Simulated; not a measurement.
All-electron atom: the astatine ion At55+ in [Ar] 3d10 4s2.

Method: Dirac Kohn-Sham, exchange-only PBE, spin-unpolarised, spherical densities, finite nucleus; Fermi nuclear charge, rms radius 5.5391 fm; computed with a radial shooting solver on a logarithmic mesh with Libxc functionals.

Energy parts (hartree):
total: -20517.0610
kinetic: 24554.7410
electron-nucleus: -48285.9980
Hartree: 3505.5928
exchange: -291.3968

Orbitals (lengths in bohr, moments of r in powers of bohr; <r^-3> diverges for s and p1/2; r(90%) holds 90 % of the orbital's charge):
| orbital | occ. | eigenvalue (hartree) | r(90%) | <r> | <1/r> | <r^-3> | small-component weight |
|---|---|---|---|---|---|---|---|
| 1s1/2 | 2 | -3633.246 | 0.0281 | 0.01529 | 107.2 | - | 1.06e-01 |
| 2s1/2 | 2 | -751.8963 | 0.0998 | 0.06346 | 26.73 | - | 2.47e-02 |
| 2p1/2 | 2 | -728.4244 | 0.0870 | 0.05183 | 26.69 | - | 2.48e-02 |
| 2p3/2 | 4 | -632.4063 | 0.0992 | 0.06108 | 20.85 | 26720 | 2.16e-02 |
| 3s1/2 | 2 | -264.3541 | 0.238 | 0.1622 | 9.989 | - | 8.69e-03 |
| 3p1/2 | 2 | -253.9691 | 0.230 | 0.1527 | 9.900 | - | 8.63e-03 |
| 3p3/2 | 4 | -231.3355 | 0.251 | 0.1683 | 8.373 | 6739 | 7.75e-03 |
| 3d3/2 | 4 | -214.8703 | 0.224 | 0.1453 | 8.253 | 1193 | 7.59e-03 |
| 3d5/2 | 6 | -210.0228 | 0.230 | 0.1500 | 7.921 | 959.2 | 7.36e-03 |
| 4s1/2 | 2 | -130.6536 | 0.453 | 0.3203 | 4.891 | - | 4.00e-03 |

The highest occupied level is 4s1/2 at -3555.3 eV. Summed over all electrons, <r^2> = 0.7677 bohr^2, which gives a Langevin (diamagnetic) susceptibility term of -0.608 x 10^-6 cm^3/mol.

The calculation behind this took 0.08 s on one thread (processor not recorded).
